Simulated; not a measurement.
C2H6GeS (`S/C=[CH]\[GeH3]`). Charge 0, multiplicity 1.

```json
{"atom": "S1", "x (Å)": "1.8900", "y (Å)": "0.1533", "z (Å)": "-0.9036"}
{"atom": "C2", "x (Å)": "0.7658", "y (Å)": "1.0399", "z (Å)": "0.1025"}
{"atom": "C3", "x (Å)": "-0.4181", "y (Å)": "0.5668", "z (Å)": "0.4881"}
{"atom": "Ge4", "x (Å)": "-1.1388", "y (Å)": "-1.1737", "z (Å)": "0.0290"}
{"atom": "H5", "x (Å)": "2.8345", "y (Å)": "1.1024", "z (Å)": "-0.9556"}
{"atom": "H6", "x (Å)": "1.1031", "y (Å)": "2.0274", "z (Å)": "0.4021"}
{"atom": "H7", "x (Å)": "-1.0247", "y (Å)": "1.2146", "z (Å)": "1.1135"}
{"atom": "H8", "x (Å)": "-0.1220", "y (Å)": "-2.2800", "z (Å)": "0.3600"}
{"atom": "H9", "x (Å)": "-1.4647", "y (Å)": "-1.2496", "z (Å)": "-1.4730"}
{"atom": "H10", "x (Å)": "-2.4251", "y (Å)": "-1.4010", "z (Å)": "0.8369"}
```

(1) List the harmonic frequencies (cm⁻¹, unscaled) at PBE0-D4/def2-TZVP. (An estimate is asked.)

Results:

(1) The calculation gave: 14, 68, 112, 341, 405, 535, 590, 662, 679, 790, 833, 880, 885, 966, 977, 1171, 1326, 1631, 2145, 2149, 2164, 2731, 3166, 3188.

Wall times of runs on this molecule (10 atoms): PBE0-D4/def2-TZVP relaxation, 29 s; PBE0-D4/def2-TZVP vibrational analysis, 1.8 min. They ran on 4 threads of Intel Xeon at 2.8 GHz. The hosts were shared with other jobs. The program was a development build.
